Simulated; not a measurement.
A nudged elastic band was laid between two geometries of AlCl2F + H4Si (9 atoms, charge 0, multiplicity 1).

Level of theory: RKS PBE0-D4/6-31G* in the program.

```
movable images  : 9
climbing image  : yes
spring          : 5.0 eV/Å²
optimiser       : quadratic models (default)
start path      : through a guess of the saddle point
force threshold : 0.05 eV/Å
iteration limit : 37
end points      : relaxed
```

Image 0:

```xyz
9
Properties=species:S:1:pos:R:3
Al -0.042 0.201 0.176
F 0.219 1.258 1.412
Cl 1.571 -0.293 -1.069
Cl -1.989 -0.030 -0.555
Si 0.170 -2.791 1.090
H -0.254 -3.044 -0.302
H 1.600 -3.081 1.328
H -0.727 -3.430 2.081
H 0.004 -1.306 1.369
```

Image 10:

```xyz
9
Properties=species:S:1:pos:R:3
Al 0.131 -0.708 0.033
F 0.180 0.486 1.656
Cl 1.634 0.169 -1.160
Cl -1.838 0.142 -0.293
Si 0.263 -3.000 0.821
H -0.167 -3.942 -0.253
H 1.651 -3.362 1.229
H -0.633 -3.208 1.997
H -0.670 0.907 1.500
```

(1) Which bonds break or form, and what moves?

(2) Give the energies along the band, and the barrier.

(3) What is the geometry of the highest image?

(4) What are the harmonic wavenumbers there?

Results:

(1) Bonds broken: Si5–H9. Bonds formed: Al1–Si5, F2–H9. AlCl2F + H4Si becomes AlCl2FH4Si.

(2) It converged. The highest image is number 4 of 0 to 10, 174.0 kJ/mol above the first end and 49.9 kJ/mol above the last; the last end lies 124.1 kJ/mol above the first. A vibrational analysis at the climbing image gives one clearly imaginary mode, 752i cm⁻¹: a first-order saddle point. The orbitals stay closed-shell, which can raise the energy where a bond breaks towards radicals; this wasn't checked here.

| image | path coordinate (Å) | energy (kJ/mol) | Si5–H9 (Å) | Al1–Si5 (Å) | F2–H9 (Å) |
| --- | --- | --- | --- | --- | --- |
| 0 | 0.00 | 0.0 | 1.52 | 3.14 | 2.57 |
| 1 | 0.45 | 2.2 | 1.51 | 3.14 | 2.41 |
| 2 | 0.91 | 21.5 | 1.51 | 2.98 | 2.01 |
| 3 | 1.36 | 99.5 | 1.66 | 2.73 | 1.57 |
| 4 | 1.82 | 174.0 | 2.02 | 2.57 | 1.11 |
| 5 | 2.31 | 155.7 | 2.45 | 2.47 | 0.97 |
| 6 | 2.81 | 141.2 | 2.86 | 2.44 | 0.95 |
| 7 | 3.31 | 138.9 | 3.23 | 2.43 | 0.94 |
| 8 | 3.81 | 134.9 | 3.56 | 2.43 | 0.95 |
| 9 | 4.31 | 127.5 | 3.83 | 2.42 | 0.95 |
| 10 | 4.81 | 124.1 | 4.07 | 2.43 | 0.96 |

(3) 
```xyz
9
Properties=species:S:1:pos:R:3
Al -0.030 -0.303 -0.058
F 0.140 0.364 1.661
Cl 1.654 0.139 -1.217
Cl -1.954 0.092 -0.783
Si 0.154 -2.632 1.014
H -0.438 -3.272 -0.198
H 1.545 -3.124 1.191
H -0.677 -3.040 2.183
H 0.158 -0.742 1.737
```

(4) 752i, 11i, 76, 127, 157, 159, 276, 335, 397, 434, 533, 607, 708, 777, 897, 932, 936, 1867, 2239, 2254, 2279 cm⁻¹.

The run took 8.6 min on 2 threads of Arm Neoverse V2, with other jobs on the host, peak memory 0.23 GiB.
